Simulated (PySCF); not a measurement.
A species of formula C7H9N has this rotational fingerprint, computed with PBE0-D3(BJ)/def2-SVP geometry optimisation, gas phase (PySCF 2.14.0):

```
Rotational constants : A = 4592, B = 1468, C = 1214 MHz
Dipole components    : |μa| = 1.07 D, |μb| = 0.00 D, |μc| = 0.52 D
Inertial defect      : -37.94 u·Å²
κ                    : -0.85
```

Problem. Which candidate fits, each taken in the one conformer that was computed?
A. 4,4-dimethylpent-2-ynenitrile (`C(C)(C#CC#N)(C)C`)
B. `[NH2:1][CH2:2][c:3]1[cH:4][cH:5][cH:6][cH:7][cH:8]1` with H–N1–C2–C3 58° and -58°, N1–C2–C3–C4 -88° (benzylamine)
C. `CC(C)=C1C[C@@H]1C#N`
D. `[N:1]#[C:2][C@@H:3]1[CH2:4][CH:5]=[CH:6][CH2:7][CH2:8]1` with C2–C3–C4–C5 -170°, C3–C4–C5–C6 14°, C5–C6–C7–C8 14°, C6–C7–C8–C3 -45°
E. `[CH2:1]=[C:2]([CH3:3])[n:4]1[cH:5][cH:6][cH:7][cH:8]1` with C1–C2–N4–C5 -178°
F. `[NH2:1][CH2:2][C:3]1=[CH:4][C@@H:5]2[C@@H:6]3[C@H:7]1[C@H:8]23` with H–N1–C2–C3 -53° and 63°, N1–C2–C3–C4 116°

Solution. B. It is NCc1ccccc1, an asymmetric top, point group Cs. The candidates at the same level (rigid rotor, commonest isotopes):

```json
{"SMILES": "N#C[C@@H]1CC=CCC1", "A (MHz)": "4580", "B (MHz)": "1462", "C (MHz)": "1162", "μa (D)": "3.96", "μb (D)": "0.15", "μc (D)": "0.51", "Δ (u·Å²)": "-21.06", "point group": "C1", "rotor": "asymmetric top"}
{"SMILES": "CC(C)=C1C[C@@H]1C#N", "A (MHz)": "3567", "B (MHz)": "1303", "C (MHz)": "1067", "μa (D)": "3.80", "μb (D)": "1.75", "μc (D)": "1.48", "Δ (u·Å²)": "-55.97", "point group": "C1", "rotor": "asymmetric top"}
{"SMILES": "CC(C)(C)C#CC#N", "A (MHz)": "4530", "B (MHz)": "904.8", "C (MHz)": "904.8", "μa (D)": "5.37", "μb (D)": "0.00", "μc (D)": "0.00", "Δ (u·Å²)": "-111.57", "point group": "C3v", "rotor": "prolate symmetric top"}
{"SMILES": "C=C(C)n1cccc1", "A (MHz)": "4675", "B (MHz)": "1672", "C (MHz)": "1241", "μa (D)": "1.35", "μb (D)": "0.52", "μc (D)": "0.01", "Δ (u·Å²)": "-3.22", "point group": "–", "rotor": "asymmetric top"}
{"SMILES": "NCC1=C[C@@H]2[C@@H]3[C@H]1[C@H]23", "A (MHz)": "5112", "B (MHz)": "1540", "C (MHz)": "1372", "μa (D)": "1.77", "μb (D)": "0.89", "μc (D)": "0.35", "Δ (u·Å²)": "-58.56", "point group": "C1", "rotor": "near-prolate asymmetric top"}
{"SMILES": "NCc1ccccc1", "A (MHz)": "4592", "B (MHz)": "1468", "C (MHz)": "1214", "μa (D)": "1.07", "μb (D)": "0.00", "μc (D)": "0.52", "Δ (u·Å²)": "-37.94", "point group": "Cs", "rotor": "asymmetric top"}
```

`CC(C)=C1C[C@@H]1C#N` has A 22 % too low; `CC(C)(C)C#CC#N` has B 38 % too low; `C=C(C)n1cccc1` has B 14 % too high; `NCC1=C[C@@H]2[C@@H]3[C@H]1[C@H]23` has C 13 % too high; `N#C[C@@H]1CC=CCC1` has C 4 % too low. In the right answer the mirror of this Cs structure is the ac plane, so μb vanishes by symmetry. No structure here is proved a minimum.

Cost: 6 timed runs behind this (PBE0-D3(BJ)/def2-SVP geometry optimisation; inputs of 17 atoms) took 38 s to 2.3 min of wall time each (median 65 s), on one thread of various AMD EPYC, Arm Neoverse and Intel Xeon processors (where recorded). Some hosts were shared with other jobs, which can slow a run.
